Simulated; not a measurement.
The numbers below are computed, except where a source is named.
All-electron atom: Am in [Rn] 5f5 7s2 7p2 (not the ground configuration).

Level of theory: non-relativistic Kohn-Sham, PBE, spin-polarised, spherical densities, point nucleus; open shells are filled with parallel spins first (spin-orbit coupling, left out, can overturn this in heavy ions); relativity is left out, which matters for an element this heavy (a radial shooting solver on a logarithmic mesh with Libxc functionals).

Energy parts (eV):
part                       energy
total                  -753732.64
kinetic                 753586.60
electron-nucleus      -1786762.99
Hartree                 291911.28
exchange-correlation    -12467.53

Orbitals (lengths in bohr, moments of r in powers of bohr; <r^-3> diverges for s and p1/2):
orbital  occ.  eigenvalue (eV)       <r^4>  <r^-3>
1s up       1        -107398.1   2.880e-07       -
1s down     1        -107398.1   2.880e-07       -
2s up       1        -18760.39  0.00004483       -
2s down     1        -18760.33  0.00004483       -
2p up       3        -18171.22  0.00002773   31100
2p down     3        -18171.18  0.00002773   31100
3s up       1        -4788.266    0.001427       -
3s down     1        -4787.393    0.001427       -
3p up       3        -4498.106    0.001234    7090
3p down     3        -4497.304    0.001234    7091
3d up       5        -3955.997   0.0007822    1295
3d down     5        -3955.410   0.0007820    1295
4s up       1        -1238.262     0.02697       -
4s down     1        -1237.937     0.02695       -
4p up       3        -1102.819     0.02755    1859
4p down     3        -1102.470     0.02752    1859
4d up       5        -849.9186     0.02815   313.1
4d down     5        -849.4932     0.02811   313.0
4f up       7        -498.4500     0.02746   82.04
4f down     7        -497.7705     0.02737   82.03
5s up       1        -282.6775      0.4574       -
5s down     1        -279.6755      0.4538       -
5p up       3        -229.1159      0.5468   456.0
5p down     3        -225.9685      0.5425   459.7
5d up       5        -134.8234      0.8593   64.85
5d down     5        -131.4103      0.8565   65.43
5f up       5         -25.8625       3.767   9.719
5f down     0         -22.4898       4.174   9.589
6s up       1         -48.4472       10.24       -
6s down     1         -46.2506       10.82       -
6p up       3         -32.5666       15.98   80.96
6p down     3         -30.8135       17.02   76.39
7s up       1          -6.4019       419.1       -
7s down     1          -5.3446       438.1       -
7p up       2          -3.4260       908.3   8.408
7p down     0          -2.3625        1108   8.170

The highest occupied level is 7p up at -3.426 eV. The configuration is held as typed, so some empty levels lie below it. Virial ratio -V/T = 2.00019. The density falls to 0.001 e/bohr^3 at r = 5.93 bohr. The spin density at the nucleus is -0.720 e/bohr^3 (1s -0.023, 2s -0.323, 3s -0.846, 4s 0.181, 5s -3.707, 6s 4.602, 7s -0.603). Spin moment in Bohr magnetons: 7. Summed over all electrons, <r^2> = 133.3 bohr^2, which gives a Langevin (diamagnetic) susceptibility term of -106 x 10^-6 cm^3/mol. The electron density at the nucleus is 6.196e+05 e/bohr^3.

Time and hardware: the run behind this took 0.37 s of wall time on one thread (processor not recorded).
